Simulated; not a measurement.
Results of a calculation; reference values are marked as such.
Cf XXVIII, 71 electrons, occupied as [Xe] 4f14 5d3.

Code: a radial shooting solver on a logarithmic mesh with Libxc functionals. Model: non-relativistic Kohn-Sham, PBE, spin-polarised, spherical densities, point nucleus; open shells are filled with parallel spins first (spin-orbit coupling, left out, can overturn this in heavy ions); relativity is left out, which matters for an element this heavy.

Energy parts (eV):
part                       energy
total                  -803625.34
kinetic                 803505.30
electron-nucleus      -1854349.07
Hartree                 259559.84
exchange-correlation    -12341.41

Orbitals (lengths in bohr, moments of r in powers of bohr; <r^-3> diverges for s and p1/2; r(max) is where P^2 peaks):
orbital  occ.  eigenvalue (eV)  <r^-3>   r(max)  <1/r>
1s up       1        -115273.9       -  0.01024  97.44
1s down     1        -115273.9       -  0.01024  97.44
2s up       1        -20849.11       -  0.05532  23.17
2s down     1        -20847.93       -  0.05532  23.17
2p up       3        -20238.35   34280  0.04278  23.22
2p down     3        -20237.42   34290  0.04278  23.22
3s up       1        -5890.274       -   0.1488  9.186
3s down     1        -5889.737       -   0.1488  9.186
3p up       3        -5587.984    7887   0.1392  9.155
3p down     3        -5587.473    7887   0.1392  9.155
3d up       5        -5024.185    1446   0.1082  9.113
3d down     5        -5023.398    1446   0.1082  9.113
4s up       1        -2039.928       -   0.3210  4.241
4s down     1        -2039.142       -   0.3210  4.241
4p up       3        -1896.920    2133   0.3169  4.171
4p down     3        -1896.056    2133   0.3169  4.171
4d up       5        -1629.894   363.9   0.3030  4.036
4d down     5        -1628.829   364.0   0.3031  4.037
4f up       7        -1258.435   98.12   0.2528  3.834
4f down     7        -1257.354   98.21   0.2528  3.836
5s up       1        -932.6168       -   0.6287  2.160
5s down     1        -927.2092       -   0.6279  2.162
5p up       3        -870.4800   653.7   0.6394  2.097
5p down     3        -865.0578   655.4   0.6385  2.099
5d up       3        -757.8499   105.3   0.6604  1.973
5d down     0        -752.4645   105.4   0.6597  1.974

The highest occupied level is 5d up at -757.85 eV. Spin moment in Bohr magnetons: 3. The electron density at the nucleus is 6.809e+05 e/bohr^3. For comparison, the ionisation energy in NIST's Atomic Spectra Database is 778 eV (theoretical). In exact Kohn-Sham theory the highest level is minus the ionisation energy, but local and semilocal functionals leave it too shallow, through self-interaction and a potential that decays too fast; potentials with the right tail come closer. Virial ratio -V/T = 2.00015. The spin density at the nucleus is -4.598 e/bohr^3 (1s -0.269, 2s -1.023, 3s -1.223, 4s 0.149, 5s -2.231). The density falls to 0.001 e/bohr^3 at r = 1.54 bohr.

Time and hardware: the run behind this took 0.23 s on one thread (processor not recorded).
